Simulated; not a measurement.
Species: Pm. Configuration: [Kr] 4d10 4f5 5s2 5p5 6s2 6p1 (not the ground configuration). Calculated with a radial shooting solver on a logarithmic mesh with Libxc functionals: Dirac Kohn-Sham, LDA (Slater exchange, Perdew-Wang correlation), spin-unpolarised, spherical densities, point nucleus; open shells are shared between the two j in proportion to 2j + 1.

Spin-orbit splittings of the eigenvalues, e(l+1/2) - e(l-1/2), with zeta = 2 splitting/(2l+1) and mean radii in bohr:

shell,occ.,splitting (eV),zeta (eV),<r> j=l-1/2,<r> j=l+1/2
2p,6,559.6,373.1,0.08247,0.08899
3p,6,112.5,74.98,0.2500,0.2626
3d,10,24.40,9.761,0.2340,0.2379
4p,6,24.68,16.46,0.6084,0.6374
4d,10,4.383,1.753,0.6831,0.6934
4f,5,0.4869,0.1391,1.001,1.016
5p,5,3.487,2.325,1.598,1.686
6p,1,0.2940,0.1960,4.994,5.279

Timing: the run behind this needed 0.22 s (wall time) on one thread (processor not recorded).
